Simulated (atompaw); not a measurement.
## fermium (Fm) PAW (atompaw): all-electron and pseudo phase curves

* Element: Fm
* Generator: atompaw 4.2.0.5
* Type: PAW
* Functional: LDA (PW92)
* Relativity: scalar-relativistic
* Frozen core: [Xe] 4f14 5d10
* Valence charge: 22
* Reference configuration: 5f12 6s2 6p6 6d0 7s2 7p0
* Partial waves: 6s (bound): rc 1.65 bohr; 7s (bound): rc 3.00 bohr; 6p (bound): rc 2.30 bohr; 7p (bound, empty): rc 2.50 bohr; 6d (bound, empty): rc 3.00 bohr; 6d channel at 1.65 Ry: rc 3.00 bohr; 5f (bound): rc 1.25 bohr; 5f channel at 1.15 Ry: rc 1.25 bohr
* Local potential: troulliermartins scheme with l = 4 at 1 Ry, radius 2.50 bohr
* Core correction: smooth core density matched at 1.55 bohr
* Augmentation charge: besselshape compensation charge, radius 2.95 bohr; PAW radius 3.00 bohr; waves and projectors: custom rrkj vanderbiltortho

The phase is arctan(r·u′/u) with u = r·R(r), unwrapped; energies in Ry, scanned from -6 to 5 Ry. A pole is an energy at which the radial function vanishes at the test radius. The pseudo phase is shifted by a multiple of π to meet the all-electron one at the reference energy, and phase errors are pseudo minus all-electron; the curves can meet again beyond the range given. Levels narrower than the energy grid can be missing from the lists of poles.

For each channel, where are the poles, and over which energies does the pseudopotential scatter like the atom?

```tsv
channel	radius (bohr)	reference energy (Ry)	poles, all-electron	poles, pseudo	unbroken range about the reference energy with phases within 0.05 rad	phase error 1 Ry above the reference energy (rad)
s	3.01	-0.31	-4.41, 1.81	-4.41, 1.49, 4.52	below 1.6	-0.019
p	3.01	-0.07	-1.72, 3.67	-1.72, 3.83	the whole range	+0.008
d	3.01	-0.05	0.88	0.88	below 2.9	+0.000
f	3.01	-0.38	-0.33, 3.77	-0.33, 3.79	the whole range	+0.000
```

Phases in the f channel:

```tsv
E (Ry)	all-electron	pseudo
-6.00	1.442	1.442
-5.76	1.440	1.440
-5.52	1.437	1.437
-5.28	1.435	1.435
-5.04	1.432	1.432
-4.80	1.429	1.429
-4.56	1.425	1.425
-4.32	1.422	1.422
-4.08	1.418	1.418
-3.84	1.414	1.414
-3.60	1.410	1.410
-3.36	1.405	1.405
-3.12	1.400	1.400
-2.88	1.394	1.394
-2.64	1.388	1.388
-2.40	1.381	1.381
-2.16	1.373	1.373
-1.92	1.363	1.363
-1.68	1.353	1.353
-1.44	1.340	1.340
-1.20	1.323	1.323
-0.96	1.300	1.300
-0.72	1.258	1.259
-0.48	1.056	1.056
-0.24	-1.745	-1.745
0.00	-1.843	-1.843
0.24	-1.897	-1.897
0.48	-1.955	-1.955
0.72	-2.031	-2.031
0.96	-2.144	-2.144
1.20	-2.334	-2.334
1.44	-2.691	-2.691
1.68	-3.297	-3.296
1.92	-3.878	-3.877
2.16	-4.210	-4.209
2.40	-4.388	-4.387
2.64	-4.495	-4.494
2.88	-4.566	-4.566
3.12	-4.618	-4.617
3.36	-4.658	-4.657
3.60	-4.691	-4.690
3.84	-4.720	-4.719
4.08	-4.747	-4.745
4.32	-4.773	-4.770
4.56	-4.799	-4.795
4.80	-4.827	-4.822
```

Time and hardware: the atompaw run behind this took 1.8 min (wall time) on one thread (processor not recorded).
